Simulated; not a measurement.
The uranium ion U+, configuration [Hg] 5f3 6p5 7s2 6f1 (not the ground configuration). Method: Dirac Kohn-Sham, OLYP, spin-unpolarised, spherical densities, point nucleus; open shells fill j = l - 1/2 first; computed with a radial shooting solver on a logarithmic mesh with Libxc functionals.

X-ray form factor f0, the Fourier transform of the density (f0(0) = 91):

sin(theta)/lambda (1/angstrom)  f0 (electrons)
0.05                                    88.967
0.1                                     85.410
0.15                                    81.296
0.2                                     77.020
0.25                                    72.831
0.3                                     68.816
0.4                                     61.551
0.5                                     55.422
0.6                                     50.238
0.8                                     41.880
1                                       35.485
1.25                                    29.287
1.5                                     24.377
2                                       17.744

Run time: the run behind this took 0.34 s on one thread of Arm Neoverse N1. The host was shared with other jobs, which can slow a run.
